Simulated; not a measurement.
The nuclear charge of the radon ion Rn+ is varied continuously with 85 electrons held in [Hg] 6p5. Method: Dirac Kohn-Sham, LDA (Slater exchange, Perdew-Wang correlation), spin-unpolarised, spherical densities, finite nucleus; open shells fill j = l - 1/2 first; Fermi nuclear charge, rms radius 5.6915 fm; computed with a radial shooting solver on a logarithmic mesh with Libxc functionals. By the Hellmann-Feynman theorem dE/dZ = E(electron-nucleus)/Z, the electronic potential at the nucleus (averaged over a nucleus of fixed radius).

| Z | E (hartree) | E(electron-nucleus)/Z (hartree) | HOMO | e(HOMO) (eV) | <r> HOMO (bohr) |
|---|---|---|---|---|---|
| 85.5 | -23251.5718 | -692.098 | 6p3/2 | -10.224 | 2.583 |
| 86 | -23599.3034 | -698.834 | 6p3/2 | -14.943 | 2.440 |
| 86.5 | -23950.4121 | -705.607 | 6p3/2 | -20.051 | 2.322 |
| 87 | -24304.9172 | -712.420 | 6p3/2 | -25.515 | 2.222 |

The central difference of E at Z = 86 is -698.840 hartree, to compare with the third column; the second derivative is -13.5 hartree.

Run times: 4 timed runs behind this took 0.22 to 0.23 s of wall time each, on one thread (processor not recorded).
